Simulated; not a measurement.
Reactions of AlH4NOS, SMILES `[NH2][Al]([OH])[SH]`.

Gas-phase electronic energies from the program, PBE0-D4/def2-TZVP geometries. CCSD(T)/CBS adds triple-zeta CCSD(T) − MP2 to the extrapolated MP2 energy (def2 sets, frozen cores). This one scheme is used for every species. Each species was taken in one conformer, which may not be the lowest.

Order these by ΔE at CCSD(T)/CBS, lowest first. (An estimate is asked.)
A. `[NH2][Al]([OH])[SH]` + H–F → `[NH2][Al]([F])[SH]` + H₂O
B. `[NH2][Al]([OH])[SH]` + H–F → `[NH2][Al]([OH])[F]` + H₂S
C. `[NH2][Al]([OH])[SH]` + H₂O → `[OH][Al]([OH])[SH]` + NH₃
D. `[NH2][Al]([OH])[SH]` + CH₃NH₂ → `C[NH][Al]([NH2])[OH]` + H₂S
E. `[NH2][Al]([OH])[SH]` + H₂ → `[NH2][AlH][OH]` + H₂S
F. `[NH2][Al]([OH])[SH]` + H₂S → `[OH][Al]([SH])[SH]` + NH₃
G. `[NH2][Al]([OH])[SH]` + H–F → `[OH][Al]([F])[SH]` + NH₃
H. `[NH2][Al]([OH])[SH]` + NH₃ → `[NH2][Al]([NH2])[SH]` + H₂O

G (-22.3 kcal/mol), B (-16.8 kcal/mol), A (-12.6 kcal/mol), C (-10.6 kcal/mol), F (-5.9 kcal/mol), D (+7.4 kcal/mol), H (+11.4 kcal/mol), E (+21.7 kcal/mol).

Largest T1 diagnostic: 0.012, for `[OH][Al]([F])[SH]`.

Wall times of runs on species here (2 to 12 atoms): PBE0-D4/def2-TZVP relaxation (15 runs), 0.15 to 76 s each; PBE0-D4/def2-TZVP vibrational analysis (13 runs), 0.15 s to 2.7 min each. They ran on 2 to 4 threads of various AMD EPYC and Arm Neoverse processors (where recorded). Some hosts were shared, and the program was a development build.
